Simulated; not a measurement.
**Ligand exchange: GeH3(CH3) + SiH3F → SiH3(GeH3) + CH3F**

Species: GeH3(CH3) (methyl germane), singlet; SiH3F `F[SiH3]`, singlet; SiH3(GeH3), singlet; CH3F (fluoromethane) `CF`, singlet. The partners trade CH3 for SiH3: Ge–CH3 and F–SiH3 bonds give way to Ge–SiH3 and F–CH3.

Shapes, held fixed at every level: PBE0-D4/def2-TZVP. Programs: an electronic-structure code. The zero-point and thermal change to 298 K, harmonic and unscaled (PBE0-D4/def2-TZVP), is +1.5 kJ/mol.

Question: Estimate ΔH(298 K) of this reaction.

Answer: The highest level, CCSD(T)/def2-TZVPP, gives ΔH(298 K) = +194.6 kJ/mol; the levels span +171.7 to +199.7. The column of differences is taken from that level and isn't an error. No measured value is set beside it here. Relativity is left out for Ge unless named. Correlated rows may include outer-core shells of Ge, which these sets cover unevenly. Core time is wall time times threads, on shared x86 and Arm servers, and rough.

```json
{"level": "HF/def2-TZVPP", "kind": "Hartree–Fock", "ΔH(298 K) (kJ/mol)": "+199.7", "less CCSD(T)/def2-TZVPP": "+5.1", "core time (sum over the molecules)": "–"}
{"level": "B3LYP-D4/def2-TZVPP", "kind": "global hybrid", "ΔH(298 K) (kJ/mol)": "+183.7", "less CCSD(T)/def2-TZVPP": "-10.9", "core time (sum over the molecules)": "14 s"}
{"level": "BHLYP-D4/def2-TZVPP", "kind": "global hybrid", "ΔH(298 K) (kJ/mol)": "+191.7", "less CCSD(T)/def2-TZVPP": "-2.9", "core time (sum over the molecules)": "9.4 s"}
{"level": "r2SCAN0-D4/def2-TZVPP", "kind": "global hybrid", "ΔH(298 K) (kJ/mol)": "+188.4", "less CCSD(T)/def2-TZVPP": "-6.2", "core time (sum over the molecules)": "16 s"}
{"level": "B2PLYP/def2-TZVPP", "kind": "double hybrid", "ΔH(298 K) (kJ/mol)": "+194.9", "less CCSD(T)/def2-TZVPP": "+0.3", "core time (sum over the molecules)": "18 s"}
{"level": "CCSD(T)/def2-SVP", "kind": "coupled cluster or CI", "ΔH(298 K) (kJ/mol)": "+171.7", "less CCSD(T)/def2-TZVPP": "-22.9", "core time (sum over the molecules)": "8.3 s"}
{"level": "CCSD/def2-TZVPP", "kind": "coupled cluster or CI", "ΔH(298 K) (kJ/mol)": "+196.0", "less CCSD(T)/def2-TZVPP": "+1.4", "core time (sum over the molecules)": "–"}
{"level": "CCSD(T)/def2-TZVPP", "kind": "coupled cluster or CI", "ΔH(298 K) (kJ/mol)": "+194.6", "less CCSD(T)/def2-TZVPP": "0.0", "core time (sum over the molecules)": "90 s"}
```

Cost: 28 timed runs behind this (inputs of 5 to 8 atoms) took 0.25 to 84 s of wall time each (median 1.4 s), on 2 threads (processor not recorded). Of these: CCSD(T)/def2-SVP single point (4 runs), 0.25 to 2.9 s each; BHLYP-D4/def2-TZVPP single point (4 runs), 0.6 to 2.5 s each; B3LYP-D4/def2-TZVPP single point (4 runs), 0.8 to 4.1 s each; r2SCAN0-D4/def2-TZVPP single point (4 runs), 1.2 to 4.3 s each; CCSD(T)/def2-TZVPP single point (4 runs), 1.4 to 32 s each; PBE0-D4/def2-TZVP vibrational analysis (4 runs), 7.5 to 84 s each. This isn't a like-for-like benchmark. The program was a development build.
